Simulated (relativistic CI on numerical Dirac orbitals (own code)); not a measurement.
# What each ingredient does to the levels of Rg⁸⁵⁺

Base calculation: Dirac-Coulomb-Breit CI, KLI orbitals optimised for each configuration, model QED, unscaled Slater integrals.

Configuration list (outside the closed core [Ne]): 3s²3p⁶3d⁸, 3s²3p⁵3d⁹, 3s²3p⁴3d¹⁰, 3s3p⁶3d⁹, 3p⁶3d¹⁰, 3s²3p⁶3d⁷4s, 3s3p⁵3d¹⁰, 3s²3p⁶3d⁷4p, 3s²3p⁶3d⁷4d, 3s²3p⁴3d⁹4s, 3s²3p⁵3d⁸4s, 3s²3p⁶3d⁷4f, 3s²3p⁶3d⁶4s², 3s²3p⁴3d⁹4p, 3s²3p⁵3d⁸4p, 3s²3p⁶3d⁶4s4p, 3s²3p⁴3d⁹4d, 3s3p⁵3d⁹4s, 3s²3p⁶3d⁶4s4d, 3s²3p⁵3d⁸4d, 3s²3p⁶3d⁷5s, 3s²3p⁶3d⁶4p², 3s²3p⁵3d⁷4s², 3s²3p⁵3d⁸4f, 3s²3p⁶3d⁷5p, 3s3p⁵3d⁹4p, 3s²3p⁶3d⁶4p4d, 3s3p⁶3d⁸4s, 3s²3p⁵3d⁷4s4p, 3s²3p⁶3d⁷5d, 3s²3p⁶3d⁷5f, 3s²3p⁶3d⁷5g, 3s3p⁵3d⁹4d, 3s²3p⁴3d⁸4s², 3s3p⁶3d⁸4p, 3p⁶3d⁹4s. Levels of other configurations are missing.

Variants: (1) P86 correlation estimate; (2) QED terms removed. Shifts of the energy above 3s²3p⁶3d⁸ ³F4, in eV, for the lowest level and the first level of each name with at least 55 % of one term (blank where a level changes its place among those of its configuration and J or its character, or is not in the variant):

```
          Level     Base   Δ(1)    Δ(2)
  3s²3p⁶3d⁸ ³F4     0.00   0.00    0.00
  3s²3p⁶3d⁸ ¹S0    53.99   0.00   +0.01
  3s²3p⁶3d⁸ ³F3   457.82   0.00   -0.90
  3s²3p⁶3d⁸ ¹G4   480.06   0.00   -0.90
  3s²3p⁶3d⁸ ³P1   485.47   0.00   -0.90
  3s²3p⁶3d⁸ ³F2   927.78   0.00   -1.80
  3s²3p⁶3d⁸ ³P0   970.86   0.00   -1.80
 3s²3p⁵3d⁹ ³F°4  1091.01  +0.39   +4.76
 3s²3p⁵3d⁹ ³D°3  1135.50  +0.39   +4.76
 3s²3p⁵3d⁹ ¹P°1  1155.20  +0.39   +4.78
 3s²3p⁵3d⁹ ³P°0  1589.04  +0.39   +3.87
 3s²3p⁴3d¹⁰ ³P2  2236.49  +0.75   +9.17
 3s²3p⁴3d¹⁰ ¹S0  2272.52  +0.75   +9.17
 3s²3p⁵3d⁹ ³F°2  4172.89  +0.39   +4.88
   3s3p⁶3d⁹ ³D3  4193.27  +0.59  +22.97
   3s3p⁶3d⁹ ¹D2  4216.27  +0.59  +22.95
3s²3p⁶3d⁷4s ⁵F4  4496.28  +1.47   -9.36
3s²3p⁶3d⁷4s ³H6  4517.07  +1.47   -9.36
3s²3p⁶3d⁷4s ¹H5  4521.37  +1.47   -9.35
3s²3p⁶3d⁷4s ³P0  4524.46  +1.47   -9.34
3s²3p⁶3d⁷4s ³F2  4542.54  +1.47   -9.35
3s²3p⁶3d⁷4s ³D1  4574.46  +1.47   -9.26
```

At this charge energies of transitions that change n are usually good to better than 1 %, and those within a shell (Δn = 0) to a few per cent.

Ionisation energy from the two ground configurations alone: base 12419.1 eV.

LS names give the leading component of a level, which can be under half, so a name can repeat, a term be missing and a line seem to break the LS rules.

Time and hardware: 3 timed runs behind this took 4.8 to 7.2 s of wall time each, on one thread (processor not recorded).
